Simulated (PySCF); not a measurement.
Static polarisabilities and like-pair C6 coefficients by linear response at wB97X-D/def2-SVPD (PySCF, frozen core in the response, non-relativistic, gas phase), PBE0-D3(BJ)/def2-SVP geometries, one conformer each; atomic units unless stated.

```
label                    species      α    C6
    P                 `CCCCCC#N`   76.8  2617
    Q         `N#Cc1coc(F)cc1=S`  102.5  3626
    R               `CCC(C#N)CC`   76.3  2599
    S  `CS[C@@H](F)[C@H](C)CC#N`   95.9  3995
```

Question: Estimate the unlike-pair coefficients by the rule C6(AB) = 2·C6(AA)·C6(BB) / [C6(AA)·αB/αA + C6(BB)·αA/αB], and compare with the geometric mean.

Answer: 
| pair | combination rule | geometric mean | ratio |
| --- | --- | --- | --- |
| PQ | 3056 | 3081 | 0.992 |
| PR | 2608 | 2608 | 1.000 |
| PS | 3233 | 3234 | 1.000 |
| QR | 3045 | 3070 | 0.992 |
| QS | 3781 | 3806 | 0.993 |
| RS | 3222 | 3222 | 1.000 |

The rule is exact for one-pole polarisabilities and never exceeds the geometric mean; the two meet where both partners have the same effective excitation energy. These unlike-pair values are estimates, not computed integrals.

Timing: 4 timed runs behind this (TDDFT wB97X-D/def2-SVPD; inputs of 12 to 19 atoms) needed 48 s to 2.8 min of wall time each, on one thread of various Arm Neoverse processors (where recorded). Some hosts were shared, so the times are rough.
